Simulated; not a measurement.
Reactions of Cl2FH3OSi2, SMILES `F[SiH](Cl)O[SiH2]Cl`.

Computed with an electronic-structure code on PBE0-D4/def2-TZVP structures; ΔE is electronic, products minus reactants. CCSD(T)/CBS adds triple-zeta CCSD(T) − MP2 to the extrapolated MP2 energy (def2 sets, frozen cores). This one scheme is used for every species, atoms too. For atomizations the MP2-based limit and the directly extrapolated one differ by several kJ/mol either way, and by 10 to 25 for some Ge, Se and Sn compounds, so smaller differences from it don't rank the levels. DFT in def2-TZVPP. Open shells (•) are unrestricted, without spin–orbit coupling. Spin–orbit coupling would lower the free atoms: a little for Cl, F, O, Si. One conformer a species, not always the lowest.

```json
{"reaction": "`F[SiH](Cl)O[SiH2]Cl` + H₂O → `O[SiH](F)O[SiH2]Cl` + HCl", "MP2/CBS(def2) (kJ/mol)": "-10", "r2SCAN-D4 (kJ/mol)": "-16", "ωB97M-V (kJ/mol)": "-16", "PBE0-D4 (kJ/mol)": "-11", "CCSD(T)/CBS(def2) (kJ/mol)": "-14"}
{"reaction": "`F[SiH](Cl)O[SiH2]Cl` → `O[SiH2][Si](F)(Cl)Cl`", "MP2/CBS(def2) (kJ/mol)": "159", "r2SCAN-D4 (kJ/mol)": "147", "ωB97M-V (kJ/mol)": "154", "PBE0-D4 (kJ/mol)": "134", "CCSD(T)/CBS(def2) (kJ/mol)": "154"}
{"reaction": "`F[SiH](Cl)O[SiH2]Cl` + H₂ → `F[SiH2]O[SiH2]Cl` + HCl", "MP2/CBS(def2) (kJ/mol)": "99", "r2SCAN-D4 (kJ/mol)": "97", "ωB97M-V (kJ/mol)": "92", "PBE0-D4 (kJ/mol)": "90", "CCSD(T)/CBS(def2) (kJ/mol)": "90"}
{"reaction": "`F[SiH](Cl)O[SiH2]Cl` → `O[SiH](F)[SiH](Cl)Cl`", "MP2/CBS(def2) (kJ/mol)": "149", "r2SCAN-D4 (kJ/mol)": "137", "ωB97M-V (kJ/mol)": "145", "PBE0-D4 (kJ/mol)": "125", "CCSD(T)/CBS(def2) (kJ/mol)": "144"}
{"reaction": "`F[SiH](Cl)O[SiH2]Cl` + `OC[BH][AlH2]` → `O[Si@@H](Cl)O[Si@H](F)Cl` + `C[BH][AlH2]`", "MP2/CBS(def2) (kJ/mol)": "-228", "r2SCAN-D4 (kJ/mol)": "-221", "ωB97M-V (kJ/mol)": "-218", "PBE0-D4 (kJ/mol)": "-212", "CCSD(T)/CBS(def2) (kJ/mol)": "-220"}
{"reaction": "`F[SiH](Cl)O[SiH2]Cl` → 2 Cl• + F• + 3 H• + O• + 2 Si•", "MP2/CBS(def2) (kJ/mol)": "3468", "r2SCAN-D4 (kJ/mol)": "3349", "ωB97M-V (kJ/mol)": "3353", "PBE0-D4 (kJ/mol)": "3291", "CCSD(T)/CBS(def2) (kJ/mol)": "3359"}
{"reaction": "`F[SiH](Cl)O[SiH2]Cl` + H₂ → `Cl[SiH2]O[SiH2]Cl` + H–F", "MP2/CBS(def2) (kJ/mol)": "136", "r2SCAN-D4 (kJ/mol)": "142", "ωB97M-V (kJ/mol)": "137", "PBE0-D4 (kJ/mol)": "127", "CCSD(T)/CBS(def2) (kJ/mol)": "133"}
{"reaction": "`F[SiH](Cl)O[SiH2]Cl` → `O[Si@H](Cl)[Si@H](F)Cl`", "MP2/CBS(def2) (kJ/mol)": "156", "r2SCAN-D4 (kJ/mol)": "143", "ωB97M-V (kJ/mol)": "151", "PBE0-D4 (kJ/mol)": "131", "CCSD(T)/CBS(def2) (kJ/mol)": "151"}
{"reaction": "`F[SiH](Cl)O[SiH2]Cl` + HCl → `Cl[SiH2]O[SiH](Cl)Cl` + H–F", "MP2/CBS(def2) (kJ/mol)": "42", "r2SCAN-D4 (kJ/mol)": "53", "ωB97M-V (kJ/mol)": "51", "PBE0-D4 (kJ/mol)": "43", "CCSD(T)/CBS(def2) (kJ/mol)": "49"}
{"reaction": "`F[SiH](Cl)O[SiH2]Cl` + H₂O → `O[SiH](Cl)O[SiH2]Cl` + H–F", "MP2/CBS(def2) (kJ/mol)": "33", "r2SCAN-D4 (kJ/mol)": "36", "ωB97M-V (kJ/mol)": "34", "PBE0-D4 (kJ/mol)": "32", "CCSD(T)/CBS(def2) (kJ/mol)": "35"}
```

Largest T1 diagnostic: 0.012, for Si•.

Wall-clock times of runs on species here (2 to 10 atoms): r2SCAN-D4/def2-TZVPP single point (16 runs), 0.2 to 7.5 s each on 2 to 4 threads, plus one NVIDIA H100 GPU for 3 of the runs; PBE0-D4/def2-TZVPP single point (16 runs), 0.05 to 5.5 s each on 2 to 4 threads, plus one NVIDIA H100 GPU for 3 of the runs; B97M-V/def2-TZVPP single point (12 runs), 0.15 to 16 s each on 2 to 4 threads; PBE0-D4/def2-TZVP relaxation (16 runs), 0.15 s to 2.4 min each on 2 to 4 threads, plus one NVIDIA H100 GPU for 3 of the runs; CCSD(T)/def2-TZVPP single point (16 runs), 0.1 s to 5.2 min each on 2 to 4 threads, plus one NVIDIA H100 GPU for 3 of the runs; PBE0-D4/def2-TZVP vibrational analysis (11 runs), 0.15 s to 3.4 min each on 2 to 4 threads. They ran on various AMD EPYC and Arm Neoverse processors (where recorded). Some hosts and some GPUs were shared, and the program was a development build.
